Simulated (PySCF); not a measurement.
Compound: Ge(SH)2Me2, C2H8GeS2.
InChI=1S/C2H8GeS2/c1-3(2,4)5/h4-5H,1-2H3

Computed, not measured: TDDFT PBE0/def2-SVPD, vertical, gas phase, core orbitals frozen in the response (PySCF 2.14.0, density-fitted response routines). One conformer (not necessarily the lowest) at the PBE0-D3(BJ)/def2-SVP geometry, without solvent, vibrations or thermal averaging. The PBE0/def2-SVPD calculation is non-relativistic and has no spin–orbit coupling, an omission that weighs most on germanium.

Each state is given a Gaussian of 0.3 eV full width at half maximum, with ε(max) = 2.175×10⁸ f / Δν̃ (Δν̃ the width in cm⁻¹). The width is an assumption, not a result. The curve ends short of the highest state used, and states not computed would add to its high-energy end.

(λ (nm), ε (L mol⁻¹ cm⁻¹)): (173.8, 759), (175.1, 645), (176.4, 706), (177.7, 882), (178.9, 1085), (180.2, 1288), (181.5, 1450), (182.7, 1573), (184.0, 1700), (185.3, 1810), (186.6, 1856), (187.8, 1808), (189.1, 1676), (190.4, 1553), (191.7, 1571), (192.9, 1807), (194.2, 2322), (195.5, 3029), (196.7, 3722), (198.0, 4381), (199.3, 4888), (200.6, 5302), (201.8, 5722), (203.1, 6331), (204.4, 7106), (205.6, 7850), (206.9, 8468), (208.2, 8665), (209.5, 8317), (210.7, 7539), (212.0, 6359), (213.3, 5057), (214.5, 3941), (215.8, 2972), (217.1, 2317), (218.4, 1964), (219.6, 1843), (220.9, 1846), (222.2, 1894), (223.5, 1911), (224.7, 1861), (226.0, 1724), (227.3, 1512), (228.5, 1275), (229.8, 1006), (231.1, 752), (232.4, 533), (233.6, 371), (234.9, 239), (236.2, 147), (237.4, 90), (238.7, 51), (240.0, 27), (241.3, 14), (242.5, 7), (243.8, 4)

**Question.** Locate the maxima and give the states behind the curve.

**Answer.** 223 nm (5.55 eV), ε about 1900, made up of S1 (95%) (hardly more than a shoulder); 208 nm (5.96 eV), ε about 8700, made up of S3 (93%); 187 nm (6.64 eV), ε about 1900, made up of S5 (85%) (ε in L mol⁻¹ cm⁻¹; maxima over ε = 5, shares over 10%). At its high-energy end, 7.13 eV, the curve is still rising (ε about 740, from S8, S10 and S12). The states used: S1 5.54 eV (f 0.020); S2 5.83 eV (f 0.0034); S3 5.95 eV (f 0.090); S4 6.23 eV (f 0.045); S5 6.62 eV (f 0.018); S6 6.86 eV (f 0.0039); S7 6.86 eV (f 0.0080); S8 7.07 eV (f 0.0016); S9 7.18 eV (f 0.0008); S10 7.32 eV (f 0.011); S11 7.48 eV (f 0.0001); S12 7.50 eV (f 0.066); S13 7.65 eV (f 0.063); S14 7.73 eV (f 0.0075); S15 7.73 eV (f 0.106).

**Question.** Does any computed singlet lie in the visible range?

**Answer.** No computed singlet lies in the visible range (380 to 750 nm); the lowest, at 224 nm, stands 2.27 eV above its violet end (3.26 eV).

**Question.** What would ε be at 5.96 eV, the highest of these maxima, with half the width (0.15 eV)?

**Answer.** About 16000 L mol⁻¹ cm⁻¹ against 8670, a factor of about 1.8; a lone state at its own centre would give exactly 2.

**Question.** On this curve, what absorbance would a 10⁻⁴ mol/L sample give at 193 nm over a 1 cm path?

**Answer.** 193 nm is 6.424 eV, where ε is about 1800 L mol⁻¹ cm⁻¹, so A = ε c l ≈ 0.18 (Beer–Lambert, with the gas-phase spectrum and the assumed width).

Run time: the TDDFT PBE0/def2-SVPD run behind this (13 atoms in its input) took 1.7 min of wall time on one thread of Intel Xeon at 2.5 GHz, with a peak memory of 0.91 GiB. The host was shared with other jobs.
